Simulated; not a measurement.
H₃B₃Cl₃N₃ (SMILES ClB1NB(Cl)NB(Cl)N1), singlet, geometry from GFN2-xTB. Base run: B3LYP/6-31G run with an electronic-structure code.

Geometry (Å):
```xyz
12

Cl    -1.6466    -2.5712    -0.8016
B     -0.7480    -1.1681    -0.3642
N     -1.3976     0.0726    -0.1295
B     -0.6780     1.2422     0.2320
Cl    -1.4925     2.7344     0.5106
N      0.7331     1.1448     0.3569
B      1.4260    -0.0741     0.1322
Cl     3.1391    -0.1631     0.2910
N      0.6645    -1.2174    -0.2274
H     -2.4022     0.1248    -0.2227
H      1.2600     1.9676     0.6134
H      1.1421    -2.0925    -0.3908
```
All else is at the program's defaults.
Base energy -1621.48885 Eh.

The base run was repeated with changes; each row names its change, and settings that it needs were set with it.

| change | ΔE vs base (kcal/mol) | <S^2> |
|---|---|---|
| base | 0.000 | 0.000 |
| charge = 1; multiplicity = 4 | [?] | [?] |
| charge = 0; multiplicity = 5 | 291.3 | 6.010 |
| charge = 1; multiplicity = 4; reference = restricted open-shell | 380.9 | 3.750 |
| charge = 0; multiplicity = 5; reference = restricted open-shell | 293.3 | 6.000 |
| charge = 1; multiplicity = 2 | 234.3 | 0.760 |
| charge = -1; multiplicity = 2; reference = restricted open-shell | [?] | 0.750 |
| charge = 2; multiplicity = 1 | 602.8 | 0.000 |
| charge = 0; multiplicity = 3 | 154.4 | 2.005 |
| charge = 0; multiplicity = 3; reference = restricted open-shell | [?] | 2.000 |
| reference = unrestricted | 0.000 | 0.000 |
| charge = -1; multiplicity = 2 | 46.98 | 0.759 |

Question: What belongs in the gaps?

Answer: 
- charge = 1; multiplicity = 4, ΔE vs base (kcal/mol): 379.0
- charge = 1; multiplicity = 4, <S^2>: 3.766
- charge = -1; multiplicity = 2; reference = restricted open-shell, ΔE vs base (kcal/mol): 47.85
- charge = 0; multiplicity = 3; reference = restricted open-shell, ΔE vs base (kcal/mol): 155.3

All states are at the same geometry, so the differences are vertical. Another spin state of an ion may lie lower. Anions depend strongly on diffuse functions, and one that lies above the neutral species isn't bound at this level. A row whose <S^2> is well above S(S+1) is a mixture of spin states.
